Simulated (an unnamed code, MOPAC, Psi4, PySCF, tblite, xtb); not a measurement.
Dimer C3H6O ··· H2Se (SMILES CC(C)=O and [SeH2]) at R = 5.40 Å between the centres of mass, closest contact 2.76 Å (a random orientation, not optimised). Geometry in Å and degrees:

```
C
O 1 1.2089
C 1 1.5127 2 121.79
H 3 1.0872 1 110.10 2 0.15
H 3 1.0930 4 109.78 1 -121.48
H 3 1.0930 4 109.76 5 -117.11
C 1 1.5127 2 121.80 3 -179.95
H 7 1.0872 1 110.11 2 -0.42
H 7 1.0929 8 109.80 1 121.51
H 7 1.0930 8 109.75 9 117.11
H 2 2.7619 1 154.32 3 151.22
Se 11 1.4704 2 172.71 1 -17.40
H 12 1.4704 11 91.29 2 110.50
```

- GFN2-xTB (tblite)
- SAPT0/jun-cc-pVDZ, frozen core (Psi4)
- PBE0/def2-TZVP, counterpoise-corrected (Psi4)
- PBE0-D3(BJ)/def2-TZVP, counterpoise-corrected (Psi4)
- PBE/def2-TZVP, counterpoise-corrected (Psi4)
- PBE-D3(BJ)/def2-TZVP, counterpoise-corrected (Psi4)
- RHF/aug-cc-pVDZ, counterpoise-corrected (unnamed code)
- MP2/aug-cc-pVDZ = MP2 on RHF/aug-cc-pVDZ, cores with 3d frozen, counterpoise-corrected run with the unnamed code
- CCSD/aug-cc-pVDZ = CCSD on RHF/aug-cc-pVDZ, cores with 3d frozen, counterpoise-corrected (unnamed code)
- CCSD(T)/aug-cc-pVDZ = CCSD(T) on RHF/aug-cc-pVDZ, cores with 3d frozen, counterpoise-corrected in the unnamed code
- RHF/aug-cc-pVTZ, counterpoise-corrected (unnamed code)
- MP2/aug-cc-pVTZ = MP2 on RHF/aug-cc-pVTZ, cores with 3d frozen, counterpoise-corrected (unnamed code)
- PM7, restricted, heats of formation (MOPAC)
- PM6, restricted, heats of formation (MOPAC)
- GFN1-xTB (xtb)
- RKS-B3LYP/6-31G* = restricted B3LYP/6-31G*, spherical d, no counterpoise correction (PySCF)
- RKS-B3LYP/3-21G = restricted B3LYP/3-21G, no counterpoise correction (PySCF)
- RHF/6-31G* = restricted Hartree-Fock/6-31G*, spherical d, no counterpoise correction (PySCF 2.14.0)
- RKS-LDA (SVWN5)/6-31G* = restricted LDA (SVWN5)/6-31G*, spherical d, no counterpoise correction in PySCF

Q: What interaction energy does each level give?

A: 
```csv
method,E_int / kJ/mol
RKS-LDA (SVWN5)/6-31G*,-11.91
GFN2-xTB,-11.70
RKS-B3LYP/3-21G,-10.78
SAPT0/jun-cc-pVDZ,-9.19
PBE0-D3(BJ)/def2-TZVP,-8.64
PBE-D3(BJ)/def2-TZVP,-8.56
MP2/aug-cc-pVTZ,-8.27
RKS-B3LYP/6-31G*,-8.10
MP2/aug-cc-pVDZ,-8.05
CCSD(T)/aug-cc-pVDZ,-7.68
PM7,-7.50
CCSD/aug-cc-pVDZ,-7.29
RHF/6-31G*,-7.15
PM6,-7.10
PBE0/def2-TZVP,-6.84
PBE/def2-TZVP,-6.82
RHF/aug-cc-pVDZ,-6.06
RHF/aug-cc-pVTZ,-5.83
GFN1-xTB,-4.46
```
